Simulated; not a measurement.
The nickel ion Ni2+, 26 electrons, occupied as [Ar] 3d8 (the NIST ground configuration). All-electron calculation, Dirac Kohn-Sham, PBE, spin-unpolarised, spherical densities, point nucleus; open shells fill j = l - 1/2 first. Program: a radial shooting solver on a logarithmic mesh with Libxc functionals.

Spin-orbit splittings of the eigenvalues, e(l+1/2) - e(l-1/2), with zeta = 2 splitting/(2l+1) and mean radii in bohr:

| shell | occ. | splitting (eV) | zeta (eV) | <r> j=l-1/2 | <r> j=l+1/2 |
|---|---|---|---|---|---|
| 2p | 6 | 17.49 | 11.66 | 0.2131 | 0.2163 |
| 3p | 6 | 2.200 | 1.467 | 0.7723 | 0.7823 |
| 3d | 8 | 0.2452 | 0.09806 | 0.9660 | 0.9717 |
| 4p | 0 | 0.1517 | 0.1012 | 2.812 | 2.837 |

Run time: the run behind this took 0.15 s of wall time on one thread (processor not recorded).
